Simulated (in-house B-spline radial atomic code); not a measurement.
Radial electron density of Lr IV (Lr3+), [Rn] 5f14. Level of theory: scalar-relativistic (X2C) BP86, spin-polarised, spherical fractional occupations, Fermi nucleus of rms radius 5.94651 fm; calculated with an all-electron radial atomic-structure program (B-spline basis).

One-electron X2C: radii and densities carry no picture-change correction, so inner-shell <1/r> comes out high (for 1s by about 2 % at Z = 33, 5 % at 54, 10 % at 75, 30 % at 118) and <r> low.

Columns: r (bohr), 4πr²n(r) (electrons per bohr), bar.

```
0.000194    13.43 ###
0.000241    17.25 ####
  0.0003    21.94 #####
0.000372    27.55 ######
0.000462    34.37 #######
0.000574    42.57 #########
0.000713    52.31 ###########
0.000886    63.75 #############
  0.0011    76.89 ################
 0.00137    91.89 ###################
  0.0017      108 #######################
 0.00211    124.8 ##########################
 0.00262    141.3 ##############################
 0.00325    155.9 #################################
 0.00404    166.9 ###################################
 0.00502    172.3 ####################################
 0.00623    170.7 ####################################
 0.00774      162 ##################################
 0.00961    148.9 ###############################
  0.0119      137 #############################
  0.0148    133.7 ############################
  0.0184    145.3 ##############################
  0.0229    171.3 ####################################
  0.0284      199 ##########################################
  0.0353    210.4 ############################################
  0.0438      196 #########################################
  0.0544    170.6 ####################################
  0.0676    166.1 ###################################
   0.084    190.7 ########################################
   0.104    205.8 ###########################################
    0.13      176 #####################################
   0.161    137.9 #############################
     0.2    141.2 ##############################
   0.248    155.6 #################################
   0.308    124.4 ##########################
   0.383    74.45 ################
   0.476    57.08 ############
   0.591    57.22 ############
   0.734    47.15 ##########
   0.912    32.24 #######
    1.13    21.41 ####
    1.41    13.01 ###
    1.75    6.437 #
    2.17    2.323 
     2.7   0.5481 
    3.35  0.08109 
    4.16 0.006926 
    5.16 0.0003265
```

On this grid the curve has 5 maxima, near 0.00502, 0.0353, 0.104, 0.248, 0.591 bohr.

The 6p up radial function P(r) = rR(r), positive near the nucleus:

| r (bohr) | P |
| --- | --- |
| 0.0003 | 0.001262 |
| 0.000462 | 0.002175 |
| 0.000713 | 0.003773 |
| 0.0011 | 0.006618 |
| 0.0017 | 0.01177 |
| 0.00262 | 0.02098 |
| 0.00404 | 0.03724 |
| 0.00623 | 0.06467 |
| 0.00961 | 0.1067 |
| 0.0148 | 0.1589 |
| 0.0229 | 0.1944 |
| 0.0353 | 0.1473 |
| 0.0544 | -0.03948 |
| 0.084 | -0.2451 |
| 0.13 | -0.09956 |
| 0.2 | 0.3161 |
| 0.308 | 0.09116 |
| 0.476 | -0.5037 |
| 0.734 | 0.05389 |
| 1.13 | 0.9108 |
| 1.75 | 0.7716 |
| 2.7 | 0.2425 |
| 4.16 | 0.02437 |

Time and hardware: the run behind this needed 0.31 s (wall time) on one thread (processor not recorded).
